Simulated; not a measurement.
Kinetic energies: the exact non-interacting value of the Kohn-Sham orbitals and orbital-free approximations, in hartree. Species: Sn2+ [Kr] 4d10 5s2; Rg [Rn] 5f14 6d10 7s1; Si2+ [Ne] 3s2; Am+ [Rn] 5f7 7s1. Calculated with a radial shooting solver on a logarithmic mesh with Libxc functionals: non-relativistic Kohn-Sham, PBE, spin-polarised, spherical densities, point nucleus. Every spin shell is full or empty, so the densities are truly spherical. Functionals are evaluated on that one density, not self-consistently.

| functional | Sn2+ | Rg | Si2+ | Am+ |
|---|---|---|---|---|
| exact | 6021.76 | 40074.9 | 287.939 | 27694.8 |
| Thomas-Fermi | 5703.4 | 38415 | 266.17 | 26490 |
| TF + vW | 8206.4 | 51115 | 449.21 | 35742 |
| TF + vW/5 | 6204.0 | 40955 | 302.78 | 28340 |
| LC94 | 6026.4 | 40092 | 288.42 | 27707 |
| APBEK | 6029.6 | 40097 | 288.80 | 27712 |
| revAPBEK | 6040.3 | 40143 | 289.93 | 27746 |
| Perdew 92 | 5982.0 | 39829 | 286.55 | 27520 |
| Thakkar | 5987.8 | 39731 | 287.96 | 27470 |
| LKT | 7177.9 | 45717 | 381.35 | 31830 |
| PG1 | 6930.2 | 44459 | 363.95 | 30913 |
| DePristo-Kress | 6016.6 | 39996 | 288.02 | 27643 |
| Ernzerhof | 5998.2 | 39896 | 288.51 | 27570 |

Cost: 4 timed runs behind this needed 0.18 to 0.54 s of wall time each, on one thread (processor not recorded).
